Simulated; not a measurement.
The gradient vanishes at this geometry of [F3Ge]+ (point group D3h).

```xyz
4

F     -1.0523    -1.2689     0.0193
Ge     0.0000     0.0000     0.0000
F      1.6252    -0.2767     0.0129
F     -0.5728     1.5456    -0.0322
```
Charge +1, spin multiplicity 1.

Task: A frequency calculation with PBE0/def2-TZVP, restricted follows. What does it show?

Result: Minimum. Harmonic wavenumbers (cm⁻¹): 215, 215, 220, 781, 903, 903.
